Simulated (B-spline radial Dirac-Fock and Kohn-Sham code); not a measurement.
# 2p3/2 emission of Pa³⁺

System: protactinium as Pa³⁺, configuration [Rn] 5f2, inside a Watson sphere of charge -3 and radius 3 Å (a model of the Madelung potential; inside it an electron's potential energy is raised by 14.4 eV).

The run's input, task.json:

```json
{"items": [{
  "Z": 91,
  "q": 3,
  "cfg": [[1, 0, 2], [2, 0, 2], [2, 1, 6], [3, 0, 2], [3, 1, 6], [3, 2, 10], [4, 0, 2], [4, 1, 6], [4, 2, 10], [4, 3, 14], [5, 0, 2], [5, 1, 6], [5, 2, 10], [5, 3, 2], [6, 0, 2], [6, 1, 6]],
  "A": 231,
  "rrms": 5.6995,
  "watson": [-3, 3.0],
  "do": ["binding", "quiet", "decay"],
  "holes": ["K", "L1", "L2", "L3", "M1", "M2", "M3", "M4", "M5", "N1", "N2", "N3", "N4", "N5", "N6", "N7"]
}]}
```

Command: `python xray_run.py task.json out`

Level of theory: one-electron (LDA, Dirac) transition rates at Dirac-Fock energies; a radial B-spline solver.

```
 line  multipole  energy (eV)  width (meV)  share (%)
L3-M1         E1      11358.4          152       4.48
L3-M2         E2      11719.5         1.94     0.0572
L3-M3         E2      12549.9         1.76     0.0519
L3-M4         E1      13120.2          262       7.70
L3-M5         E1      13287.3         2300       67.7
L3-N1         E1      15338.8         38.9       1.15
L3-N4         E1      15978.9         51.7       1.52
L3-N5         E1      16019.0          473       13.9
L3-N7         E2      16373.0         3.60      0.106
L3-O1         E1      16418.1         9.89      0.291
L3-O4         E1      16630.3         9.73      0.287
L3-O5         E1      16637.7         89.2       2.63
L3-P1         E1      16683.3         2.08     0.0612
```

The listed lines hold 99.9 % of the radiative rate. The radiative width is 3.40 eV in the length form and 3.45 eV in the velocity form; the two differ because the transition energies are not eigenvalue differences of the potential that gave the orbitals.

Values without a named source are computed, but for edge energies of neutral atoms, which are taken from tables.
